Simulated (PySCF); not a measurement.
Species: `C#C[P@](=O)(O)CC`. The columns A, B, C and D hold Mulliken, IAO, Hirshfeld and ESP-fitted charges (e) of one PBE0/pcSseg-1 density (PySCF), in a shuffled order. Coordinates in Å (GFN2-xTB); the density's dipole moment is (-1.10, 1.56, -2.19) D.

```json
{"atom": "C1", "x": "1.959", "y": "1.973", "z": "0.353", "A": "-0.319", "B": "-0.157", "C": "-0.056", "D": "-0.291"}
{"atom": "C2", "x": "1.443", "y": "0.907", "z": "0.548", "A": "-0.087", "B": "-0.350", "C": "-0.104", "D": "-0.107"}
{"atom": "P3", "x": "0.698", "y": "-0.659", "z": "0.949", "A": "+0.813", "B": "+1.728", "C": "+0.488", "D": "+1.222"}
{"atom": "O4", "x": "1.201", "y": "-1.282", "z": "2.177", "A": "-0.614", "B": "-0.896", "C": "-0.398", "D": "-0.575"}
{"atom": "O5", "x": "1.007", "y": "-1.569", "z": "-0.345", "A": "-0.625", "B": "-0.765", "C": "-0.236", "D": "-0.503"}
{"atom": "C6", "x": "-1.100", "y": "-0.346", "z": "0.843", "A": "-0.133", "B": "-0.515", "C": "-0.105", "D": "-0.499"}
{"atom": "C7", "x": "-1.496", "y": "0.219", "z": "-0.510", "A": "-0.221", "B": "-0.422", "C": "-0.118", "D": "-0.299"}
{"atom": "H8", "x": "2.408", "y": "2.904", "z": "0.161", "A": "+0.306", "B": "+0.211", "C": "+0.107", "D": "+0.065"}
{"atom": "H9", "x": "1.605", "y": "-2.267", "z": "-0.071", "A": "+0.464", "B": "+0.384", "C": "+0.186", "D": "+0.255"}
{"atom": "H10", "x": "-1.358", "y": "0.339", "z": "1.653", "A": "+0.083", "B": "+0.165", "C": "+0.055", "D": "+0.166"}
{"atom": "H11", "x": "-1.593", "y": "-1.301", "z": "1.042", "A": "+0.095", "B": "+0.166", "C": "+0.057", "D": "+0.165"}
{"atom": "H12", "x": "-2.572", "y": "0.373", "z": "-0.560", "A": "+0.079", "B": "+0.151", "C": "+0.048", "D": "+0.130"}
{"atom": "H13", "x": "-1.202", "y": "-0.464", "z": "-1.302", "A": "+0.092", "B": "+0.154", "C": "+0.040", "D": "+0.137"}
{"atom": "H14", "x": "-1.000", "y": "1.172", "z": "-0.680", "A": "+0.068", "B": "+0.148", "C": "+0.035", "D": "+0.135"}
```

Task: Which column most likely holds the ESP-fitted charges?

Result: A. Σ q r misses the density's dipole by 0.06 D (A), 0.67 D (C), 0.69 D (B), 3.49 D (D). Charges fitted to the outside potential are the only set here that is tied to the molecule's multipoles.

Task: And the Hirshfeld charges?

Result: C. The mean sizes are 0.145 e (C), 0.286 e (A), 0.325 e (D), 0.444 e (B), and Hirshfeld charges are commonly the smallest of these schemes.

As computed, A = ESP-fitted, B = IAO, C = Hirshfeld, D = Mulliken. Hydrogens on carbon: ESP-fitted +0.07 to +0.31, IAO +0.15 to +0.21, Hirshfeld +0.04 to +0.11, Mulliken +0.06 to +0.17 e.

The Hirshfeld scheme divides the density at each point in proportion to the densities of the neutral, spherically averaged free atoms. The ESP scheme fits charges at the nuclei, held to the total charge, to the electrostatic potential on points at 1.4 to 2.0 times the van der Waals radii.

Isolated species at its GFN2-xTB geometry (one conformer only).

The run behind these numbers computed NMR shieldings as well. The run took about 70 s of CPU time (with the writing of density and orbital grids) (one thread, shared machine).

Shape of the structure used: `[CH:1]#[C:2][P@:3](=[O:4])([OH:5])[CH2:6][CH3:7]`: C2–P3–C6–C7 55°, H–O5–P3–C2 114°.
